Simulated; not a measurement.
`[CH3][AlH][SiH2]CF` + `C/C=C/I` → `[CH3][AlH]/[CH]=C/I` + `C[SiH2]CF`  (formal exchange of groups at the Al–Si bond)

Gas-phase electronic energies from the program, PBE0-D4/def2-TZVP geometries. CBS: MP2 limit from def2 TZ/QZ plus the TZ coupled-cluster correction, frozen cores. Double bonds are as drawn, so ΔE can hold a change between cis and trans. DFT in def2-TZVPP. B3LYP here is the variant with VWN-RPA as its local correlation; programs differ in this. def2 core potentials past Kr. For I outer-core shells are correlated without core-valence functions, which leaves a few kJ/mol of doubt a bond. Each species was taken in one conformer, which may not be the lowest. Close contacts that the SMILES don't draw, and that count in the energies: F···Al 2.06 Å in `[CH3][AlH][SiH2]CF`.

`[CH3][AlH][SiH2]CF`:

```xyz
13

C     0.711    2.216   -0.057
Al    0.627    0.472    0.820
Si   -1.361   -0.956    0.546
C    -0.195   -1.723   -0.786
F     1.014   -0.875   -0.692
H     1.731    2.453   -0.375
H     0.061    2.281   -0.933
H     0.402    3.007    0.635
H     1.683    0.043    1.929
H    -1.744   -2.047    1.486
H    -2.603   -0.514   -0.151
H     0.173   -2.729   -0.593
H    -0.500   -1.629   -1.828
```

`C/C=C/I`:

```xyz
9

C    -0.452    1.126   -0.228
C    -0.244   -0.350   -0.224
C     0.722   -0.949    0.453
I     1.016   -3.006    0.461
H    -1.450    1.376    0.145
H    -0.385    1.523   -1.245
H     0.285    1.640    0.391
H    -0.932   -0.948   -0.815
H     1.441   -0.414    1.062
```

`[CH3][AlH]/[CH]=C/I`:

Cartesian coordinates in Å:
```
C -1.448 -1.764 0.218
Al 0.102 -0.717 -0.327
C 0.316 1.137 0.230
C 1.403 1.769 -0.192
I 1.889 3.761 0.248
H -1.461 -2.764 -0.221
H -2.380 -1.261 -0.061
H -1.474 -1.878 1.307
H 1.275 -1.283 -1.239
H -0.390 1.681 0.855
H 2.168 1.320 -0.818
```

`C[SiH2]CF`:

Z-matrix (Å, degrees):
```
C
Si 1 1.866
H 1 1.092 2 111.1
H 1 1.093 2 111.0 3 -120.4
H 1 1.092 2 110.1 3 119.9
C 2 1.896 1 110.5 3 -177.3
H 2 1.488 1 110.8 3 -56.7
H 2 1.491 1 111.4 3 64.3
F 6 1.395 2 110.1 1 56.9
H 6 1.096 2 111.3 1 -62.7
H 6 1.095 2 111.7 1 177.0
```

| level | ΔE (kcal/mol) | difference from CCSD(T)/CBS |
| --- | --- | --- |
| PBE-D4 | -4.6 | 2.0 |
| r2SCAN-D4 | -6.4 | 0.2 |
| PBE0-D4 | -5.1 | 1.5 |
| B3LYP-D4 | -7.4 | -0.8 |
| ωB97X-V | -5.6 | 1.0 |
| ωB97M-V | -6.7 | -0.1 |
| B2PLYP | -8.1 | -1.5 |
| PBE | -5.0 | 1.6 |
| r2SCAN | -6.5 | 0.1 |
| PBE0 | -5.5 | 1.1 |
| B3LYP | -8.0 | -1.4 |
| HF/def2-TZVPP | -10.0 | -3.4 |
| MP2/def2-TZVPP | -8.5 | -1.9 |
| CCSD(T)/def2-TZVPP | -6.1 | 0.5 |
| MP2/CBS(def2) | -9.0 | -2.4 |
| CCSD/CBS(def2) | -7.1 | -0.5 |
| CCSD(T)/CBS | -6.6 | 0 |

Largest T1 diagnostic among the species: 0.012.

In def2-TZVPP, CCSD(T) changes the Hartree–Fock value by +3.9 kcal/mol (the triples alone add +0.5 kcal/mol) and MP2 changes it by +1.5 kcal/mol.

CCSD(T)/CBS has its own doubt, a few kJ/mol and more with outer-core shells, so smaller differences from it don't rank the levels.

Wall times of runs on species here (9 to 13 atoms): PBE-D4/def2-TZVPP single point (4 runs), 2 to 3.5 s each; r2SCAN-D4/def2-TZVPP single point (4 runs), 4.1 to 7 s each; wB97X-V/def2-TZVPP single point (4 runs), 6.5 to 12 s each; B97M-V/def2-TZVPP single point (3 runs), 8 to 13 s each; PBE0-D4/def2-TZVP relaxation (4 runs), 19 to 56 s each; CCSD(T)/def2-TZVPP single point (4 runs), 2 to 8.8 min each. They ran on 2 to 4 threads of Arm Neoverse V1 or Arm Neoverse V2 (where recorded). Some hosts were shared, and the program was a development build.
